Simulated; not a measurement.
Values are calculated unless marked as measured or tabulated.
Species: the potassium ion K+. Configuration: [He] 2s2 2p4 3s2 3p6 3d2 (not the ground configuration).

Code: a radial shooting solver on a logarithmic mesh with Libxc functionals. Model: scalar-relativistic Kohn-Sham, B86b exchange with PBE correlation, spin-unpolarised, spherical densities, finite nucleus; Fermi nuclear charge, rms radius 3.4349 fm.

Energy parts (eV):
part                      energy
total                 -15758.998
kinetic                15856.894
electron-nucleus      -36960.559
Hartree                 6185.913
exchange-correlation    -841.246

Orbitals (lengths in bohr, moments of r in powers of bohr; r(max) is where P^2 peaks):
| orbital | occ. | eigenvalue (eV) | r(max) | <1/r> | <r^2> |
|---|---|---|---|---|---|
| 1s | 2 | -3630.372 | 0.05299 | 18.73 | 0.008806 |
| 2s | 2 | -416.7732 | 0.3108 | 3.953 | 0.1650 |
| 2p | 4 | -350.0359 | 0.2537 | 3.867 | 0.1359 |
| 3s | 2 | -51.5534 | 0.9930 | 1.219 | 1.539 |
| 3p | 6 | -33.8720 | 1.024 | 1.106 | 1.818 |
| 3d | 2 | -7.8606 | 1.078 | 0.7854 | 4.177 |
| 4s | 0 | -7.5556 | 3.218 | 0.3440 | 16.15 |
| 4p | 0 | -4.8936 | 3.971 | 0.2734 | 25.09 |

The highest occupied level is 3d at -7.861 eV. Summed over all electrons, <r^2> = 23.23 bohr^2, which gives a Langevin (diamagnetic) susceptibility term of -18.4 x 10^-6 cm^3/mol.

Cost: the calculation behind this took 0.13 s on one thread (processor not recorded).
